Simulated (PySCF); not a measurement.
**Input and output**

Hg(CO3) (singlet). PySCF 2.14.0, RKS PBE0, Hg def2-SVP with ECP60, O def2-SVP, C def2-SVP; non-relativistic Hamiltonian with scalar-relativistic core potentials where named; density fitting; no spin-orbit coupling. Purpose: finer grid at the relaxed geometry.

```python
mol = gto.M(atom='''
Hg     0.45982     0.00000    -0.91381
O      0.81388    -0.00000     1.26291
O     -1.45470    -0.00000     1.67464
C     -0.31145    -0.00000     2.02156
O      0.34790    -0.00000     3.10349''',
    basis={'Hg': 'def2-SVP', 'O': 'def2-SVP', 'C': 'def2-SVP'},
    ecp={'Hg': 'def2-SVP'},
    charge=0, spin=0)
mf = dft.RKS(mol, xc='PBE0')
mf.grids.atom_grid = (75, 302)
mf = mf.density_fit()  # fitting sets: Hg def2-universal-JKFIT, O def2-universal-JKFIT, C def2-universal-JKFIT
mf.conv_tol = 1e-09; mf.max_cycle = 55
mf.kernel(dm0)  # dm0: converged density of the relaxed state
mf.nuc_grad_method().kernel()
```

Run from Python with OMP_NUM_THREADS=2; the lines above give its settings. Where DIIS fails, smearing, a level shift and second-order steps follow.
It took 7.6 s on 2 threads of Arm Neoverse V2, on a shared host, with gradient, populations and further properties, from an already converged density.

Question: Where do the frontier levels lie, over both spins?

Answer: HOMO -7.97 eV, LUMO -5.25 eV. 

Question: What are the Mulliken charges and spins?

Answer: 
```
atom  charge (e)  spin (e)
 Hg1       0.399     0.000
  O2      -0.306     0.000
  O3      -0.271     0.000
  C4       0.365     0.000
  O5      -0.187     0.000
```

Question: What forces act on the atoms (eV/Å)?

Answer: 
```
Hg   0.00  0.00  0.00
O   -0.01  0.00  0.00
O    0.00  0.00 -0.01
C    0.00  0.00  0.00
O    0.01  0.00  0.01
```
Forces carry noise of the integration grid, about 0.01 to 0.03 eV/Å.
